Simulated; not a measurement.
Candidate structures and what became of them. Tellurium hexafluoride, drawn as F[Te](F)(F)(F)(F)F. Multiplicity 1 throughout.

Atoms are numbered as in this geometry, which each start damages in one way:

```xyz
7

F      0.9971    -1.4695    -0.6220
Te    -0.0017     0.0017    -0.0012
F      1.3299     1.1612    -0.6586
F     -1.3040    -1.1696     0.6857
F     -0.9120     0.0566    -1.6432
F      0.8846    -0.0665     1.6583
F     -0.9941     1.4861     0.5811
```
Charge 0, spin multiplicity 1.

Calculation: PBE/def2-TZVP with def2 ECPs, restricted as run.

```tsv
	start	first stationary point	final structure	point group	ΔE (kcal/mol)
A	all coordinates scaled by 1.25	minimum	same bonds	Oh	0.0
B	bond Te2-F5 stretched by 0.5 A	minimum	same bonds	Oh	0.0
C	positions of Te2 and F5 exchanged	very flat minimum	complex of F4Te + F2 (closest contact F···F 2.8 Å), FF.F[Te](F)(F)F	C1	91.4
D	all coordinates scaled by 0.88	minimum	same bonds	Oh	0.0
```

ΔE is the electronic energy of the final structure above the lowest one found. Bonds are judged by distance (1.2 times the sum of covalent radii, 1.32 for bridging hydrogen, 1.5 where pieces are held stiffly; atoms across a flat four-ring of two O, N, S or halogen bridges, and doubly bridged s-block atoms, are not joined). An optimiser finds the nearest stationary point, so a lower structure may exist.
C: Distances between the pieces and their soft modes are only loosely converged.
